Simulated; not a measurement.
## Molecular dynamics of CH₄AlFO₂Si

The input (input.yaml):

```yaml
crystal:
  periodic: [false, false, false]
  atoms:
    - { symbol: F, position_ang: [-2.898005, -0.855178, 2.245837] }
    - { symbol: Al, position_ang: [-1.730789, -0.211472, 1.27654] }
    - { symbol: O, position_ang: [-0.12382, 0.461125, 1.482075] }
    - { symbol: C, position_ang: [-0.133237, 0.618887, -0.031461] }
    - { symbol: Si, position_ang: [1.349754, -0.285277, -0.892446] }
    - { symbol: O, position_ang: [-1.486644, 0.055465, -0.43984] }
    - { symbol: H, position_ang: [-0.094165, 1.721852, -0.292137] }
    - { symbol: H, position_ang: [2.61377, 0.276045, -0.437275] }
    - { symbol: H, position_ang: [1.321931, -1.70463, -0.570951] }
    - { symbol: H, position_ang: [1.264107, -0.128019, -2.337444] }
basis:
  gaussian: { orbitals: STO-3G }
hamiltonian:
  xc: blyp
md:
  timestep: 0.5
  n_steps: 518
  ensemble: nvt_langevin
  temperature: 300.0
  initial_velocities: maxwell_boltzmann
  seed: 847303
  friction: 0.05
scf:
  lower_state_search: "off"
```

Command:

```bash
$ dft run input.yaml --threads 1 --pin off --max-ram 2048MiB --backend cpu --events-out ev --progress --plain --runs-dir out
```

It starts from a relaxed structure.

Output, in part (step lines, the closing report, with atoms numbered from 0):

```
md step     0: t =     0.00 fs  T =   270.0 K  F+E_penalty+E_count = -22105.85483649 eV  E_kin = 0.349002 eV  (15 SCF iters)
md step     1: t =     0.50 fs  T =   278.6 K  F+E_penalty+E_count = -22105.84916646 eV  E_kin = 0.360140 eV  (22 SCF iters)
md step     2: t =     1.00 fs  T =   277.1 K  F+E_penalty+E_count = -22105.83328698 eV  E_kin = 0.358152 eV  (22 SCF iters)
md step     3: t =     1.50 fs  T =   290.6 K  F+E_penalty+E_count = -22105.80977003 eV  E_kin = 0.375661 eV  (22 SCF iters)
md step     4: t =     2.00 fs  T =   285.0 K  F+E_penalty+E_count = -22105.78262061 eV  E_kin = 0.368418 eV  (22 SCF iters)
md step     5: t =     2.50 fs  T =   253.6 K  F+E_penalty+E_count = -22105.75746716 eV  E_kin = 0.327837 eV  (15 SCF iters)
md step     6: t =     3.00 fs  T =   214.0 K  F+E_penalty+E_count = -22105.73760797 eV  E_kin = 0.276660 eV  (15 SCF iters)
md step     7: t =     3.50 fs  T =   231.1 K  F+E_penalty+E_count = -22105.72260777 eV  E_kin = 0.298691 eV  (14 SCF iters)
[... lines left out ...]
md step   515: t =   257.50 fs  T =   399.6 K  F+E_penalty+E_count = -22105.66664262 eV  E_kin = 0.516488 eV  (22 SCF iters)
md step   516: t =   258.00 fs  T =   400.4 K  F+E_penalty+E_count = -22105.65820328 eV  E_kin = 0.517558 eV  (22 SCF iters)
md step   517: t =   258.50 fs  T =   351.6 K  F+E_penalty+E_count = -22105.64726735 eV  E_kin = 0.454464 eV  (22 SCF iters)
md step   518: t =   259.00 fs  T =   332.8 K  F+E_penalty+E_count = -22105.63204974 eV  E_kin = 0.430192 eV  (22 SCF iters)
Total energy: -22105.63229455 eV, -812.3670030889 hartree
Atom 0 at    -2.661272    -0.905981     2.471841 Å, force    -0.515881    -0.444181     0.615038 eV/Å
Atom 1 at    -1.619903    -0.186727     1.454722 Å, force     0.666426     0.629971    -0.784570 eV/Å
Atom 2 at    -0.297909     0.991031     1.529534 Å, force    -0.499006    -0.688382    -0.517819 eV/Å
Atom 3 at    -0.388311     0.915075    -0.014183 Å, force    -0.260949    -1.083125     0.868676 eV/Å
Atom 4 at     1.184585     0.298652    -0.830102 Å, force     0.629331     0.576212    -0.522246 eV/Å
Atom 5 at    -1.481480    -0.110881    -0.303214 Å, force    -0.273339     0.181967     0.798617 eV/Å
Atom 6 at    -0.704545     1.901575    -0.332836 Å, force    -0.447923     1.519490    -0.803673 eV/Å
Atom 7 at     2.242111     1.126894    -0.289807 Å, force     0.427844    -0.011301    -0.209642 eV/Å
Atom 8 at     1.340465    -1.041323    -0.361952 Å, force     0.260526    -0.683535     0.049025 eV/Å
Atom 9 at     1.154561     0.345029    -2.305737 Å, force     0.012970     0.002884     0.506595 eV/Å
Dipole moment:    -0.102607    -0.120094     0.119354 e Å
```

The steps, from the saved trajectory:

```csv
time (fs),T (K),potential energy less start (eV)
0,270,0.000
8.5,217,0.193
17,200,0.254
25.5,227,0.257
34,264,0.183
42.5,217,0.344
51,251,0.290
59.5,397,0.222
68,319,0.284
76.5,200,0.390
85,278,0.293
93.5,211,0.377
102,283,0.610
110.5,432,0.418
119,371,0.309
127.5,210,0.349
136,240,0.266
144.5,303,0.287
153,245,0.394
161.5,455,0.317
170,339,0.327
178.5,226,0.441
187,389,0.268
195.5,336,0.329
204,368,0.495
212.5,444,0.396
221,443,0.351
229.5,439,0.219
238,327,0.183
246.5,240,0.315
255,367,0.205
```

The run went to its last step. The mean temperature of the second half is 18 % above the set value. A run of 0.26 ps of so small a system gives no equilibrium averages. Limits of this set-up: minimal basis.

The same pairs are bonded in the first frame and the last. Pairs count as bonded within 1.25 times the sum of covalent radii (0.12 Å more for H–H).

Last frame:

```xyz
10
Properties=species:S:1:pos:R:3
F -2.661 -0.906 2.472
Al -1.620 -0.187 1.455
O -0.298 0.991 1.530
C -0.388 0.915 -0.014
Si 1.185 0.299 -0.830
O -1.482 -0.111 -0.303
H -0.705 1.902 -0.333
H 2.242 1.127 -0.290
H 1.341 -1.041 -0.362
H 1.155 0.345 -2.306
```

Run time: 14 min on 1 thread of Arm Neoverse V2, on a shared host, peak memory 0.084 GiB.
